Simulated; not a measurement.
Reaction (redistribution): `O[Si](O)(O)CF` + `F[SiH]1[CH2][AlH]1` → `O[Si](O)(F)CF` + `O[SiH]1[CH2][AlH]1`

Isolated molecules relaxed with PBE0-D4/def2-TZVP; ΔE leaves out vibrations. CBS: MP2 limit from def2 TZ/QZ plus the TZ coupled-cluster correction, frozen cores. Functionals use def2-TZVPP. B3LYP here is the variant with VWN-RPA as its local correlation; programs differ in this. One conformer a species, not always the lowest.

```json
{"level": "B3LYP-D4", "ΔE (kJ/mol)": "1.8"}
{"level": "SCS-MP2/def2-QZVPP", "ΔE (kJ/mol)": "1.3"}
```

**Question.** What does CCSD(T)/CBS give? (Estimate.)

**Answer.** The program gave: +2.4 kJ/mol. The listed levels differ from it by -0.6, -1.1 kJ/mol.

Largest T1 diagnostic among the species: 0.013.

CCSD(T)/CBS has its own doubt, a few kJ/mol and more with outer-core shells, so smaller differences from it don't rank the levels.

Wall-clock times of runs on species here: CCSD(T)/def2-TZVPP single point (4 runs), 50 s to 5.7 min each. They ran on 2 to 4 threads of various Arm Neoverse and Intel Xeon processors. Shared hosts; development build.
